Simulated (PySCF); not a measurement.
Method: PBE-D3(BJ)/def2-TZVP // PBE-D3(BJ)/def2-SVP in PySCF. Gas-phase values, no solvent. One relaxed conformer stands for a flexible species; it need not be the lowest. 

Reference species (SMILES): `[SiH3]c1cc(S)cc2cccnc21` (C–C–S–H torsion 0°) (neutral, multiplicity 1).

```yaml
HOMO: -5.53 eV
LUMO: -2.75 eV
```

Changed species: `[SiH3]c1cc(S)nc2ccccc12` (N–C–S–H torsion 0°).

What does the change do to the HOMO and LUMO?

the HOMO drops by 0.11 eV, to -5.64 eV; the LUMO hardly moves.
